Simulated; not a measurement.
All-electron atom: Zn3+ in [Ar] 3d9 (the NIST ground configuration). All-electron calculation, scalar-relativistic Kohn-Sham, PBE, spin-unpolarised, spherical densities, finite nucleus; Fermi nuclear charge, rms radius 3.9283 fm. Program: a radial shooting solver on a logarithmic mesh with Libxc functionals.

Unscreened Slater integrals over Kohn-Sham orbitals (eV). Empty in this configuration: 4s.

| integral | value |
|---|---|
| F0(3d,3d) | 30.734 |
| F2(3d,3d) | 14.238 |
| F4(3d,3d) | 8.8608 |
| F0(3d,3p) | 32.544 |
| F2(3d,3p) | 15.382 |
| G1(3d,3p) | 18.960 |
| G3(3d,3p) | 11.533 |
| F0(3d,3s) | 33.133 |
| G2(3d,3s) | 14.400 |
| F0(3d,2p) | 42.860 |
| F2(3d,2p) | 8.5348 |
| G1(3d,2p) | 6.4800 |
| G3(3d,2p) | 3.6848 |
| F0(3d,4s) | 15.277 |
| G2(3d,4s) | 1.7542 |
| F0(3p,3p) | 34.823 |
| F2(3p,3p) | 17.397 |
| F0(3p,3s) | 35.471 |
| G1(3p,3s) | 23.468 |
| F0(3p,2p) | 47.360 |
| F2(3p,2p) | 9.5177 |
| G0(3p,2p) | 3.6683 |
| G2(3p,2p) | 3.8706 |
| F0(3p,4s) | 15.535 |
| G1(3p,4s) | 1.0687 |
| F0(3s,3s) | 36.180 |
| F0(3s,2p) | 48.203 |
| G1(3s,2p) | 3.9597 |
| F0(3s,4s) | 15.594 |
| G0(3s,4s) | 0.77500 |
| F0(2p,2p) | 125.32 |
| F2(2p,2p) | 59.144 |
| F0(2p,4s) | 16.775 |
| G1(2p,4s) | 0.40617 |
| F0(4s,4s) | 12.188 |

Derived for the open shells (J is the average intra-shell exchange parameter used in DFT+U). 3d: Racah B = F2/49 - 5 F4/441 = 0.1901 eV, C = 35 F4/441 = 0.7032 eV, C/B = 3.70, F4/F2 = 0.622, J = (F2 + F4)/14 = 1.650 eV.

Run time: the calculation behind this took 0.12 s of wall time on one thread of Arm Neoverse N1. The host was shared with other jobs.
